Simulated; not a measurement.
Species: At V. Configuration: [Hg] 6p1.

Method: Dirac Kohn-Sham, PBE, spin-unpolarised, spherical densities, finite nucleus; open shells are shared between the two j in proportion to 2j + 1; Fermi nuclear charge, rms radius 5.5391 fm; computed with a radial shooting solver on a logarithmic mesh with Libxc functionals.

Energy parts (Ry):
total: -45832.0833
kinetic: 54034.0271
electron-nucleus: -116297.0902
Hartree: 17259.5177
exchange-correlation: -828.5378

Orbitals (lengths in bohr, moments of r in powers of bohr; r(90%) holds 90 % of the orbital's charge):
orbital      occ.  eigenvalue (Ry)      <r^2>   <1/r>  r(90%)       <r^4>
1s1/2           2        -7034.870  0.0003254   107.1  0.0281   2.957e-07
2s1/2           2        -1276.809   0.004856   26.67   0.100  0.00004170
2p1/2           2        -1228.648   0.003395   26.64  0.0872  0.00002434
2p3/2           4        -1037.571   0.004571   20.80  0.0995  0.00004101
3s1/2           2        -313.8456    0.03142   9.767   0.244    0.001496
3p1/2           2        -291.8770    0.02844   9.680   0.235    0.001286
3p3/2           4        -248.8033    0.03470   8.150   0.259    0.001886
3d3/2           4        -212.7969    0.02633   8.051   0.233    0.001222
3d5/2           6        -203.7379    0.02801   7.719   0.239    0.001368
4s1/2           2        -76.29188     0.1490   4.163   0.521     0.03196
4p1/2           2        -66.62280     0.1503   4.054   0.527     0.03330
4p3/2           4        -55.86553     0.1802   3.526   0.576     0.04772
4d3/2           4        -40.13406     0.1846   3.335   0.595     0.05333
4d5/2           6        -38.12752     0.1947   3.218   0.610     0.05921
4f5/2           6        -17.62979     0.2043   2.906   0.653     0.07871
4f7/2           8        -17.15224     0.2100   2.862   0.662     0.08314
5s1/2           2        -16.74809     0.6971   1.770    1.12      0.6914
5p1/2           2        -13.28807     0.7826   1.653    1.20      0.8914
5p3/2           4        -11.09266     0.9494   1.460    1.32       1.315
5d3/2           4         -6.14475      1.356   1.208    1.61       2.891
5d5/2           6         -5.85118      1.442   1.166    1.66       3.271
5f5/2           0         -1.65969      6.281  0.5569    3.64       70.78
5f7/2           0         -1.64644      6.437  0.5481    3.68       73.90
6s1/2           2         -4.24521      3.659  0.7196    2.57       19.00
6p1/2    0.333333         -3.34197      4.632  0.6338    2.91       30.86
6p3/2    0.666667         -2.99911      5.545  0.5720    3.18       43.85
6d3/2           0         -1.89443      9.645  0.4312    4.20       133.6
6d5/2           0         -1.85547      10.05  0.4224    4.29       144.7
7s1/2           0         -1.80145      14.74  0.3556    5.07       294.4
7p1/2           0         -1.50224      18.46  0.3202    5.69       464.5

The highest occupied level is 6p3/2 at -40.805 eV. For comparison, the ionisation energy in NIST's Atomic Spectra Database is 50.390 eV (semi-empirical). In exact Kohn-Sham theory the highest level is minus the ionisation energy, but local and semilocal functionals leave it too shallow, through self-interaction and a potential that decays too fast; potentials with the right tail come closer. Summed over all electrons, <r^2> = 40.09 bohr^2, which gives a Langevin (diamagnetic) susceptibility term of -31.8 x 10^-6 cm^3/mol. The electron density at the nucleus is 3.504e+06 e/bohr^3.

Beside tabulated values, note that spin-unpolarised runs miss the spin-polarisation part of the exchange energy of open shells.

Run time: the calculation behind this took 0.2 s of wall time on one thread (processor not recorded).
